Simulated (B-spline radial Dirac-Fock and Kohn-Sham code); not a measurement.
Hs⁵⁺: input and output of one calculation

ΔSCF core binding energies without Breit or QED terms, calculated with an atomic code on a B-spline grid.

Input (task.json):

```json
{"items": [{"Z": 108, "q": 5, "cfg": [[1, 0, 2], [2, 0, 2], [2, 1, 6], [3, 0, 2], [3, 1, 6], [3, 2, 10], [4, 0, 2], [4, 1, 6], [4, 2, 10], [4, 3, 14], [5, 0, 2], [5, 1, 6], [5, 2, 10], [5, 3, 14], [6, 0, 2], [6, 1, 6], [6, 2, 3]], "A": 269, "rrms": 5.9666, "do": "settings", "holes": ["K", "L3", "M5"],
  "settings": [{"rel": "dirac", "method": "hf", "nuc": "fermi", "radius_factor": 1.0, "rmax": 45.0, "h": 0.3, "order": 5, "points": 10, "c_factor": 1.0, "maxit": 60, "damp": 0.5, "ndamp": 3, "tol": 1e-08}]}]}
```

Command: `python xray2_run.py task.json out`

Ground-state iterations:

```
iter   energy (Ha)        error
   1   -42821.03376188  7.39e+00
   2   -42831.04787628  3.55e-01
   3   -42832.39211764  1.70e-01
   4   -42832.48365577  7.23e-02
   5   -42832.49600597  1.62e-02
   6   -42832.49699620  1.71e-03
   7   -42832.49701301  8.77e-04
   8   -42832.49702205  8.10e-05
   9   -42832.49702211  2.21e-06
  10   -42832.49702211  4.68e-07
```

The ground state converged in 10 iterations, with total energy -42832.49702 Ha, virial ratio 1.72911 and highest orbital energy -61.20 eV. ΔSCF binding energies: K (1s) 174416.5 eV, L3 (2p3/2) 25157.2 eV, M5 (3d5/2) 5659.2 eV.
